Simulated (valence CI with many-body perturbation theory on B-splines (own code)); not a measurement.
**Th58+: E2, M1 decay**

Calculated by relativistic CI+MBPT: four valence electrons over a frozen Dirac-Fock core [Ar] 3d10, radial functions for each j: 11 s, 11 p, 9 d, 7 f, 5 g, 2 h, 1 i, with the one-electron correlation potential Σ1 (screened to all orders), the two-electron term Σ2, the three-electron term Σ3, Breit, model QED; selected single and double excitations, second order for the rest (own B-spline code, finite nucleus).

No measured spectrum was set against this ion. As an estimate, large intervals hold to a few tenths of a per cent, small ones and those within an open d or f shell to about a per cent.

Lines 1 to 11 of 11 in falling wavelength, among levels below 1006.92 eV, chosen from the decays that carry over 1 % of a level's rate. Wavelengths and rates use the calculated energies. Electric multipoles are in the length gauge, E1 and E2 with the static RPA response of the core. Weak lines are less certain than strong ones. Lines between different terms over intervals too small for the method are left out, as are lines whose strength nearly cancels.

Levels are named by their leading jj configuration (3d3/2^4 stands for four electrons in 3d with j = 3/2), which in mixed levels can hold well under half, so a name can repeat and another be missing.

| λ vac (nm) | Upper | Lower | Type | A (s⁻¹) | Branch % |
| --- | --- | --- | --- | --- | --- |
| 4.694 | (4s^2 4p3/2 4d5/2) J=4 | (4s^2 4p1/2 4d5/2) J=3 | M1 | 9.34e+07 | 46.1 |
| 4.694 | (4s^2 4p3/2 4d5/2) J=4 | (4s^2 4p1/2 4d5/2) J=3 | E2 | 3.71e+06 | 1.8 |
| 4.672 | (4s^2 4p3/2 4d5/2) J=4 | (4s^2 4p1/2 4d5/2) J=2 | E2 | 6.39e+06 | 3.2 |
| 4.585 | (4s^2 4p1/2 4p3/2) J=1 | (4s^2 4p1/2^2) J=0 | M1 | 1.21e+08 | 100.0 |
| 4.512 | (4s^2 4p3/2^2) J=2 | (4s^2 4p1/2 4p3/2) J=2 | M1 | 9.45e+07 | 21.9 |
| 4.512 | (4s^2 4p3/2^2) J=2 | (4s^2 4p1/2 4p3/2) J=2 | E2 | 1.74e+07 | 4.0 |
| 4.492 | (4s^2 4p1/2 4p3/2) J=2 | (4s^2 4p1/2^2) J=0 | E2 | 9.72e+06 | 100.0 |
| 4.422 | (4s^2 4p3/2^2) J=2 | (4s^2 4p1/2 4p3/2) J=1 | M1 | 9.61e+07 | 22.3 |
| 4.422 | (4s^2 4p3/2^2) J=2 | (4s^2 4p1/2 4p3/2) J=1 | E2 | 7.91e+06 | 1.8 |
| 4.321 | (4s^2 4p3/2^2) J=0 | (4s^2 4p1/2 4p3/2) J=2 | E2 | 2.98e+07 | 6.5 |
| 4.239 | (4s^2 4p3/2^2) J=0 | (4s^2 4p1/2 4p3/2) J=1 | M1 | 2.12e+08 | 45.9 |

Cost: the calculation behind this took 3.4 min on one thread of Arm Neoverse V1. The host was shared, so the time is rough.
